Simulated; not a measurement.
Results of a calculation; reference values are marked as such.
Species: the nobelium ion No4+. Configuration: [Rn] 5f12. Level of theory: Dirac Kohn-Sham, PBE, spin-unpolarised, spherical densities, finite nucleus; open shells are shared between the two j in proportion to 2j + 1; Fermi nuclear charge, rms radius 5.9 fm (estimated from 0.836 A^(1/3) + 0.57 fm) (a radial shooting solver on a logarithmic mesh with Libxc functionals).

Normalised radial functions P(r) = r R(r) (large component), r in bohr:

r            5f5/2
0.0006591   0.0000
0.0008791   0.0000
0.001182    0.0000
0.001576    0.0000
0.002119    0.0000
0.002827    0.0000
0.0038      0.0000
0.005069    0.0000
0.006815    0.0001
0.00909     0.0002
0.01222     0.0007
0.0163      0.0018
0.02191     0.0048
0.02923     0.0121
0.0393      0.0298
0.05241     0.0674
0.07047     0.1432
0.09398     0.2671
0.1264      0.4359
0.1685      0.5756
0.2266      0.5607
0.3022      0.2714
0.4063     -0.2808
0.5419     -0.8307
0.7286     -1.1051
0.9718     -1.0073
1.307      -0.6976
1.743      -0.3843
2.343      -0.1580
3.125      -0.0472
4.201      -0.0082

5f5/2: eigenvalue -54.978 eV, 1 radial node at r = 0.353 bohr, <r> = 0.963 bohr, 90 % of the charge inside 1.50 bohr.

The run behind this needed 0.21 s of wall time on one thread (processor not recorded).
